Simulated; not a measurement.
Polarisabilities and homonuclear dispersion coefficients (atomic units). Method: scalar-relativistic Kohn-Sham, LDA (Slater exchange, VWN5 correlation), spin-polarised, spherical densities, finite nucleus; open shells are filled with parallel spins first (spin-orbit coupling, left out, can overturn this in heavy ions); Fermi nuclear charge, rms radius of each element as measured or else 0.836 A^(1/3) + 0.57 fm; computed with a radial shooting solver on a logarithmic mesh with Libxc functionals. Response by self-consistent Sternheimer equations with the Hartree and adiabatic LDA kernel, the relativistic mass of each level held fixed and spin-orbit coupling left out. For heavy and open-shell atoms this level of theory can miss by tens of per cent. "Uncoupled" leaves out the induced potential. Quadrupole and octupole values are given only where no p, d or f shell is open.

| species | configuration | alpha1 (bohr^3) | alpha1, uncoupled | alpha2 (bohr^5) | alpha3 (bohr^7) | C6 | C8 | recommended alpha1 |
|---|---|---|---|---|---|---|---|---|
| Si | [Ne] 3s2 3p2 | 41.88 | 62.04 | - | - | 342.8 | - | 37.3 +/- 0.7 |
| B3+ | [He] | 0.02092 | 0.02183 | 0.003892 | 0.001825 | 0.002835 | 0.002955 | - |
| Ac | [Rn] 6d1 7s2 | 183.3 | 373.9 | - | - | 3361 | - | 203 +/- 12 |
| F+ | [He] 2s2 2p4 | 1.888 | 2.329 | - | - | 3.535 | - | - |
| Fe | [Ar] 3d6 4s2 | 56.17 | 102.5 | - | - | 489.1 | - | 62 +/- 4 |
| Fr+ | [Rn] | 20.49 | 34.83 | 126.0 | 1597 | 211.8 | 6816 | - |
| Eu+ | [Xe] 4f7 6s1 | 71.38 | 107.8 | - | - | 615.3 | - | - |
| Am | [Rn] 5f7 7s2 | 136.9 | 265.5 | - | - | - | - | 131 +/- 25 |

Recommended values: Schwerdtfeger and Nagle, table of static dipole polarisabilities (2023 update), measured or computed.

Timing: 8 timed runs behind this took 0.11 to 2.6 s of wall time each (median 1.3 s), on one thread (processor not recorded).
